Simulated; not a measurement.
Neutral rutherfordium, configuration [Rn] 5f14 6d2 7s2. Method: Dirac Kohn-Sham, AM05, spin-unpolarised, spherical densities, point nucleus; open shells are shared between the two j in proportion to 2j + 1; computed with a radial shooting solver on a logarithmic mesh with Libxc functionals. Some entries of the table are withheld. Estimate them.

orbital,occ.,eigenvalue (eV),r(max) (bohr),<r> (bohr)
1s1/2,2,-157679.0,(1),0.01120
2s1/2,2,-30935.16,0.03965,0.04611
2p1/2,2,-29917.12,0.02711,0.03661
2p3/2,4,-22715.17,0.03778,0.04865
3s1/2,2,-8100.006,0.1131,0.1212
3p1/2,2,-7643.105,(2),0.1130
3p3/2,4,-5930.893,(3),0.1345
3d3/2,4,-5254.863,0.09487,0.1151
3d5/2,6,-4937.613,0.1002,0.1211
4s1/2,2,-2205.928,0.2505,0.2608
4p1/2,2,-1994.265,0.2457,0.2575
4p3/2,4,-1521.065,0.2847,0.2979
4d3/2,4,(4),0.2709,0.2905
4d5/2,6,(5),0.2815,0.3018
4f5/2,6,-695.5685,0.2328,0.2827
4f7/2,8,-672.3713,0.2373,0.2880
5s1/2,2,-522.7162,0.5053,0.5247
5p1/2,2,(6),0.5141,0.5385
5p3/2,4,(7),0.5906,0.6224
5d3/2,4,(8),0.6197,0.6731
5d5/2,6,(9),0.6430,0.7009
6s1/2,2,-77.1422,1.046,1.142
6p1/2,2,-49.5972,1.125,1.260
6p3/2,4,-29.0340,1.345,1.541
5f5/2,6,-18.7216,0.7358,0.9303
5f7/2,8,-15.7354,0.7517,0.9611
7s1/2,2,-5.8395,2.756,3.268
6d3/2,0.8,-2.6955,1.864,2.643
7p1/2,0,-1.9440,3.545,4.465
6d5/2,1.2,-1.8058,2.026,2.975
7p3/2,0,-0.9207,4.564,5.942

Answer. 
(1) 1s1/2 r(max) (bohr): 0.006312
(2) 3p1/2 r(max) (bohr): 0.1038
(3) 3p3/2 r(max) (bohr): 0.1247
(4) 4d3/2 eigenvalue (eV): -1200.234
(5) 4d5/2 eigenvalue (eV): -1118.619
(6) 5p1/2 eigenvalue (eV): -433.6275
(7) 5p3/2 eigenvalue (eV): -306.1923
(8) 5d3/2 eigenvalue (eV): -179.2932
(9) 5d5/2 eigenvalue (eV): -160.7567

Time and hardware: the run behind this took 0.24 s of wall time on one thread (processor not recorded).
